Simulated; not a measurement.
One start relaxed at several levels (unnamed code in def2-TZVP; the program runs unrestricted): [Ge3H7]+, multiplicity 3.

```xyz
10

Ge     2.3795     0.2658     0.1919
Ge     0.0240    -0.2889    -0.3670
Ge    -2.3874    -0.0424     0.2026
H      3.0965    -0.9534     0.4612
H      2.3979     1.2501     1.3581
H      2.9010     0.9938    -1.0235
H      0.0782    -1.2551    -1.6586
H     -3.0142    -1.3866     0.1164
H     -2.9612     0.8818    -0.8627
H     -2.5144     0.5350     1.5817
```
Charge +1, spin multiplicity 3.

Bonds are judged by distance (1.2 times the sum of covalent radii, 1.32 for bridging hydrogen, 1.5 where pieces are held stiffly; atoms across a flat four-ring of two O, N, S or halogen bridges, and doubly bridged s-block atoms, are not joined).

The multiplicity alone is fixed; the levels may sit in different spatial states.

```json
[
 {"level": "PBE", "first stationary point": "minimum", "lowering from it (kcal/mol)": "0.0", "final structure": "same bonds", "point group": "Cs", "Ge–Ge bonds (Å)": "2.605 to 2.607", "Ge–H bonds (Å)": "1.535 to 1.563", "lowest mode (cm⁻¹)": "33", "rough cost (core-s, shared machine)": "800"},
 {"level": "r2SCAN", "first stationary point": "minimum", "lowering from it (kcal/mol)": "0.0", "final structure": "same bonds", "point group": "C1", "Ge–Ge bonds (Å)": "2.570 to 2.576", "Ge–H bonds (Å)": "1.521 to 1.544", "lowest mode (cm⁻¹)": "36", "rough cost (core-s, shared machine)": "1000"},
 {"level": "B3LYP (VWN5)", "first stationary point": "minimum", "lowering from it (kcal/mol)": "0.0", "final structure": "same bonds", "point group": "Cs", "Ge–Ge bonds (Å)": "2.641 to 2.642", "Ge–H bonds (Å)": "1.526 to 1.556", "lowest mode (cm⁻¹)": "38", "rough cost (core-s, shared machine)": "2000"},
 {"level": "PBE0", "first stationary point": "minimum", "lowering from it (kcal/mol)": "0.0", "final structure": "same bonds", "point group": "C1", "Ge–Ge bonds (Å)": "2.590 to 2.595", "Ge–H bonds (Å)": "1.524 to 1.548", "lowest mode (cm⁻¹)": "39", "rough cost (core-s, shared machine)": "2000"}
]
```

PBE: At this level the state lies 35.9 kcal/mol above the end found at multiplicity 1.
PBE, B3LYP (VWN5): At the end point <S²> = 2.00.
r2SCAN: At this level the state lies 33.8 kcal/mol above the end found at multiplicity 1.
r2SCAN, PBE0: At the end point <S²> = 2.01.
B3LYP (VWN5): At this level the state lies 37.4 kcal/mol above the end found at multiplicity 1.
PBE0: At this level the state lies 36.6 kcal/mol above the end found at multiplicity 1.
